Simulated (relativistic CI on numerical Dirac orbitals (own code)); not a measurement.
**Electric-dipole transitions in Fm LXXII**

Computed by Dirac-Coulomb-Breit CI, orbitals from a KLI potential per configuration, model QED, unscaled Slater integrals (own radial code, finite nucleus).

Configuration list (outside the closed core [Ar]): 3d10.4s, 3d10.4p, 3d10.4d, 3d10.4f, 3d10.5s, 3d10.5p, 3d10.5d, 3d10.5f, 3d10.5g, 3d9.4p2, 3d9.4s2, 3d8.4s.4p2, 3d10.6s, 3d9.4p.4d, 3d10.6p, 3d10.6d, 3d9.4s.4p, 3d9.4p.4f, 3d8.4s.4d2, 3d10.6f, 3d9.4d2, 3d8.4s.4f2, 3d9.4d.4f, 3d10.7s, 3d9.4s.4d, 3d9.4f2, 3d9.4s.4f, 3d10.8s, 3d8.4s2.4p, 3d9.4s.5s, 3d8.4s2.4d, 3d9.4s.5p, 3d8.4s2.4f, 3d8.4s.4p.4d, 3d9.4s.5d, 3d9.4s.5f. Levels of other configurations are missing.

| λ vac (nm) | Lower | Upper | A (s⁻¹) | log gf | S velocity/length |
| --- | --- | --- | --- | --- | --- |
| 0.25937 | 3d10.4s 2S_1/2 [1] | 3d9.4s.4f 2P°_3/2 [200] | 8.67e+14 | 0.54 | 0.99 |
| 0.25952 | 3d10.4p 2P°_1/2 [2] | 3d9.4p.4f 2P_1/2 [256] | 1.52e+15 | 0.49 | 0.96 |
| 0.25961 | 3d10.4s 2S_1/2 [1] | 3d9.4s.4f 2P°_1/2 [197] | 1.45e+15 | 0.47 | 0.99 |
| 0.25981 | 3d10.4s 2S_1/2 [1] | 3d9.4s.4f 2P°_3/2 [195] | 5.75e+14 | 0.37 | 0.99 |
| 0.25983 | 3d10.4p 2P°_1/2 [2] | 3d9.4p.4f 2D_3/2 [252] | 1.54e+15 | 0.79 | 0.96 |
| 0.27324 | 3d10.4p 2P°_3/2 [3] | 3d9.4p.4f 2S_1/2 [355] | 1.07e+15 | 0.38 | 0.96 |
| 0.27332 | 3d10.4s 2S_1/2 [1] | 3d9.4s.4f 2P°_1/2 [142] | 1.05e+15 | 0.37 | 0.99 |
| 0.27345 | 3d10.4s 2S_1/2 [1] | 3d9.4s.4f 2P°_3/2 [141] | 1.08e+15 | 0.69 | 0.99 |
| 0.27350 | 3d10.4p 2P°_3/2 [3] | 3d9.4p.4f 2D_5/2 [354] | 1.07e+15 | 0.86 | 0.96 |
| 0.27361 | 3d10.4p 2P°_1/2 [2] | 3d9.4p.4f 2D_3/2 [187] | 1.12e+15 | 0.70 | 0.96 |
| 0.27365 | 3d10.4p 2P°_1/2 [2] | 3d9.4p.4f 2P_1/2 [186] | 1.13e+15 | 0.40 | 0.96 |
| 0.27366 | 3d10.4p 2P°_3/2 [3] | 3d9.4p.4f 2P_3/2 [353] | 9.09e+14 | 0.61 | 0.96 |
| 0.57869 | 3d10.4p 2P°_3/2 [3] | 3d10.5d 2D_5/2 [12] | 3.56e+13 | 0.03 | 1.01 |
| 0.61573 | 3d10.4d 2D_3/2 [4] | 3d10.5f 2F°_5/2 [13] | 6.56e+13 | 0.35 | 0.99 |
| 0.64233 | 3d10.4d 2D_5/2 [5] | 3d10.5f 2F°_7/2 [14] | 7.12e+13 | 0.55 | 0.99 |
| 0.71139 | 3d10.4f 2F°_5/2 [6] | 3d10.5g 2G_7/2 [15] | 1.21e+14 | 0.86 | 0.97 |
| 0.72106 | 3d10.4f 2F°_7/2 [7] | 3d10.5g 2G_9/2 [16] | 1.23e+14 | 0.98 | 0.97 |
| 1.1655 | 3d10.5d 2D_3/2 [11] | 3d10.6f 2F°_5/2 [34] | 1.55e+13 | 0.28 | 0.99 |
| 1.2103 | 3d10.5d 2D_5/2 [12] | 3d10.6f 2F°_7/2 [35] | 1.74e+13 | 0.49 | 1.00 |
| 1.6380 | 3d9.4p2 2D_5/2 [24] | 3d9.4p.4d 2F°_7/2 [85] | 1.22e+13 | 0.60 | 1.03 |
| 1.6390 | 3d9.4s.4p 2F°_5/2 [27] | 3d9.4s.4d 2G_7/2 [107] | 1.24e+13 | 0.60 | 1.02 |
| 1.6410 | 3d9.4s.4p 2F°_7/2 [19] | 3d9.4s.4d 2G_9/2 [55] | 1.24e+13 | 0.70 | 1.02 |
| 1.6498 | 3d10.4p 2P°_1/2 [2] | 3d10.4d 2D_3/2 [4] | 8.93e+12 | 0.16 | 1.02 |
| 1.7837 | 3d9.4s2 2D_5/2 [17] | 3d9.4s.4p 2D°_5/2 [43] | 1.01e+13 | 0.46 | 0.91 |
| 1.7957 | 3d9.4s2 2D_5/2 [17] | 3d9.4s.4p 2F°_7/2 [41] | 1.00e+13 | 0.59 | 0.91 |
| 1.8128 | 3d10.4s 2S_1/2 [1] | 3d10.4p 2P°_3/2 [3] | 7.18e+12 | 0.15 | 0.97 |
| 3.4409 | 3d10.5p 2P°_1/2 [9] | 3d10.5d 2D_3/2 [11] | 2.88e+12 | 0.31 | 1.01 |
| 3.6303 | 3d10.4p 2P°_3/2 [3] | 3d10.4d 2D_5/2 [5] | 1.13e+12 | 0.13 | 1.02 |
| 3.7839 | 3d10.5s 2S_1/2 [8] | 3d10.5p 2P°_3/2 [10] | 2.19e+12 | 0.27 | 1.01 |
| 7.4552 | 3d10.5p 2P°_3/2 [10] | 3d10.5d 2D_5/2 [12] | 3.79e+11 | 0.28 | 1.01 |

Terms are leading LS components. Brackets give the number of a level in order of energy, since labels repeat. The list gives strong lines, with weight on those to low levels, among the lowest 400 of 3396 levels, so that lines to higher ones, which can be the strongest, are missing. Levels whose partners in the same complex of configurations lie outside the list can be far off, and so can their lines. Rates are taken at the computed energies, electric ones in the length gauge. A velocity-to-length ratio far from 1 marks an uncertain rate.

At this charge energies of transitions that change n are usually good to better than 1 %, and those within a shell (Δn = 0) to a few per cent.

LS names give the leading component of a level, which can be under half, so a name can repeat, a term be missing and a line seem to break the LS rules.

The run behind this took 3.9 s of wall time on one thread (processor not recorded).
